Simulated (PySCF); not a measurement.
iminoborane (BH₂N), SMILES B=N. Atoms are numbered in the order given.

```xyz
4

B      0.0000     0.0000     0.6917
N      0.0000     0.0000    -0.5412
H      0.0000     0.0000     1.8633
H      0.0000     0.0000    -1.5331
```

Coordinates come from a PBE0-D3(BJ)/def2-TZVPD optimisation.

Calculation: PBE/def2-TZVPD run with PySCF.

Atomic charges (e):

```
atom  meta-Löwdin         IAO
----  -----------  ----------
B1           0.01  (withheld)
N2          -0.33  (withheld)
H3           0.06  (withheld)
H4           0.27  (withheld)
```

Task: Complete the blanks. (The exact figures need the calculation; the answer reports its results.)

Result: 
- B1, IAO: 0.08
- N2, IAO: -0.43
- H3, IAO: 0.05
- H4, IAO: 0.31
